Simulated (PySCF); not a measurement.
Distorted geometries of [ThO]2+

[ThO]2+ (singlet). PySCF 2.14.0, RKS BP86, Th Stuttgart RSC 1997 with ECP60, O def2-SVP; non-relativistic Hamiltonian with scalar-relativistic core potentials where named; density fitting; no spin-orbit coupling. Relaxed geometry:

```xyz
2

Th    0.0000    0.0000   -0.0940
O     0.0000    0.0000    1.6834
```

Task: Order these distorted geometries by energy above the relaxed one, lowest first.
A.
```xyz
2

Th    0.0202    0.0415   -0.1604
O    -0.0202   -0.0415    1.7499
```
B.
```xyz
2

Th    0.0678    0.1133   -0.3248
O    -0.0678   -0.1133    1.9143
```
C.
```xyz
2

Th   -0.1867   -0.1936   -0.1634
O     0.1867    0.1936    1.7529
```

Result: A (0.42 eV), C (0.92 eV), B (3.22 eV).

Task: Which forces (eV/Å) act in the one that lies 3.22 eV up?

Result: 
```
Th  -0.55 -0.93  9.16
O    0.55  0.93 -9.16
```
Forces carry noise of the integration grid, about 0.01 to 0.03 eV/Å.

Timing: 4 timed runs behind this (inputs of 2 atoms) took 4.3 to 14 s of wall time each, on 2 threads of Arm Neoverse V2. The hosts were shared, so the times are rough.
